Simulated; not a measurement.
**1,2-elimination**

Start structure (CH$_{7}$NSSi, singlet), relaxed at PBE0-D4/def2-TZVP:

Si1  (0.055, -1.085, -0.506)
S2  (1.686, -2.330, 0.078)
N3  (0.337, 0.525, -0.013)
C4  (-0.698, 1.510, 0.216)
H5  (1.253, 0.915, -0.168)
H6  (-1.242, -1.472, 0.108)
H7  (-0.014, -1.348, -1.972)
H8  (1.592, -2.023, 1.383)
H9  (-1.629, 1.004, 0.484)
H10  (-0.905, 2.136, -0.661)
H11  (-0.436, 2.169, 1.050)
(Å)

The step: CH₇NSSi ([CH3][NH][SiH2][SH]) → CH₅NSi ([CH3][N][SiH2]) + H₂S; bonds formed: S2–H5; bonds broken: Si1–S2, N3–H5. Program: an electronic-structure code. Basis: def2-TZVPP and def2-QZVPP. Cores are frozen in the correlated methods. Extrapolation: Hartree–Fock as exp(−7.88 √X), correlation as X^−2.97. Energies below are by CCSD(T) at an estimated basis limit (MP2 extrapolated from triple and quadruple zeta, plus CCSD(T) − MP2 in triple zeta).

Problem. What are the electronic barrier and the energy of the step, from the start structure to the end structure? (Judge from chemistry; the value comes from the calculation.)

Solution. By the calculation: Barrier 3.073 eV; step energy 2.788 eV (uphill); reverse barrier, their difference, 0.286 eV. Barrier and step energy count from the start structure, the reverse barrier from the end structure.

The saddle point: One imaginary mode of 558i cm⁻¹.
```
  pair  start (Å)  saddle (Å)  end (Å)
 S2–H5       3.28        1.43     1.34
Si1–S2       2.13        2.52     2.80
 N3–H5       1.01        1.82     3.31
```

Zero-point energy (harmonic, PBE0-D4): ZPE is 2.218 eV at the start and 2.030 eV at the saddle, so the barrier goes from 3.073 to 2.885 eV.

T1 diagnostic: at most 0.017.

Labels in which every atom is bracketed show which atoms are joined, not bond orders.

For scale, one of the runs: CCSD(T)/def2-TZVPP, 244 basis functions, launched by `dft run in.yaml --threads 4 --pin off --events-out ev --progress --plain --max-ram 9574MiB`. Time: 99 s of wall clock on 4 CPU threads of an Arm Neoverse V2; the host was shared. Peak host memory: 4.6 GiB.
